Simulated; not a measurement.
Charge is removed step by step from the 5d (averaged over the sub-levels emptied) level of the astatine ion At2+, starting from [Hg] 6p3. All-electron calculation, Dirac Kohn-Sham, BLYP, spin-unpolarised, spherical densities, point nucleus; open shells are shared between the two j in proportion to 2j + 1. Program: a radial shooting solver on a logarithmic mesh with Libxc functionals.

removed (e)  E - E(0) (eV)  eigenvalue (eV)  E minus straight line (eV)
0                    0.000          -58.171                       0.000
0.125                7.394          -60.132                      -0.877
0.25                15.034          -62.111                      -1.507
0.375               22.922          -64.107                      -1.889
0.5                 31.061          -66.120                      -2.021
0.625               39.453          -68.150                      -1.899
0.75                48.099          -70.195                      -1.524
0.875               57.002          -72.256                      -0.891
1                   66.164          -74.332                       0.000

Removing the whole electron costs 66.164 eV by Delta-SCF, against 58.171 eV from minus the eigenvalue at the starting occupation. Slater's transition state (half an electron removed) gives 66.120 eV. Integrating minus the eigenvalue over the occupation (Janak's theorem) gives 66.164 eV. The mean slope of the eigenvalue, de/dn, is 16.2 eV per electron.

Run times: 9 timed runs behind this needed 0.16 to 0.21 s of wall time each (median 0.17 s), on one thread (processor not recorded).
